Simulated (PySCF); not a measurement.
Spectrum to structure. Computed with TDDFT B3LYP/def2-SVPD, vertical, gas phase, core orbitals frozen in the response (PySCF). Geometries: GFN2-xTB, one conformer each.

```
state  E (eV)       f   main configurations (H = HOMO, L = LUMO)
   S1    3.88  0.0061                                  H→L (99%)
   S2    4.62   0.043    H-1→L (72%), H-2→L+1 (14%), H-2→L (10%)
   S3    4.67  0.0000                               H→L+1 (100%)
   S4    5.05  0.0093                                H-3→L (98%)
   S5    5.27   0.047    H-2→L (66%), H-1→L+1 (17%), H-1→L (14%)
   S6    5.87  0.0000                 H-3→L+1 (76%), H-4→L (23%)
   S7    5.93  0.0002                 H-4→L (76%), H-3→L+1 (23%)
   S8    6.04   0.232  H-2→L+1 (38%), H-1→L+1 (31%), H-2→L (12%)
```

Triplets computed (Tamm–Dancoff): 3.32, 3.41, 3.77 eV.

Orbital energies (eV): HOMO-3 -8.03, HOMO-2 -7.54, HOMO-1 -7.26, HOMO -6.98, LUMO -1.99, LUMO+1 -0.98, LUMO+2 0.35.

Question: Which candidate is it? All have the formula C6H8NP.
A. `CPc1ccccn1`
B. `CC1=NC=CP=C1C`
C. `C=Cc1cn(C)cp1`

Answer: B. Its S1, at 3.88 eV, is the lowest among the candidates; the nearest of the others has S1 at 4.52 eV. S1 is HOMO→LUMO (99%). Löwdin shares by element: HOMO nitrogen 46%, carbon 20% or more, phosphorus 11% (atoms not listed hold the other 23%); LUMO phosphorus 38%, carbon 29% or more, nitrogen 16% (atoms not listed hold the other 17%). At the same level the other candidates give, for their lowest levels:
- `C=Cc1cn(C)cp1`: 4.56 eV (f 0.087); 4.70 eV (f 0.019); 5.40 eV (f 0.007); 5.53 eV (f 0.001); 5.58 eV (f 0.038); T1 3.26 eV; HOMO -5.91, LUMO -0.84 eV
- `CPc1ccccn1`: 4.52 eV (f 0.024); 4.77 eV (f 0.044); 4.90 eV (f 0.050); 5.20 eV (f 0.127); 5.92 eV (f 0.005); T1 3.91 eV; HOMO -6.40, LUMO -1.08 eV

Run times: 3 timed runs behind this (TDDFT B3LYP/def2-SVPD; inputs of 16 atoms) took 92 s to 1.7 min of wall time each, on one thread (processor not recorded).
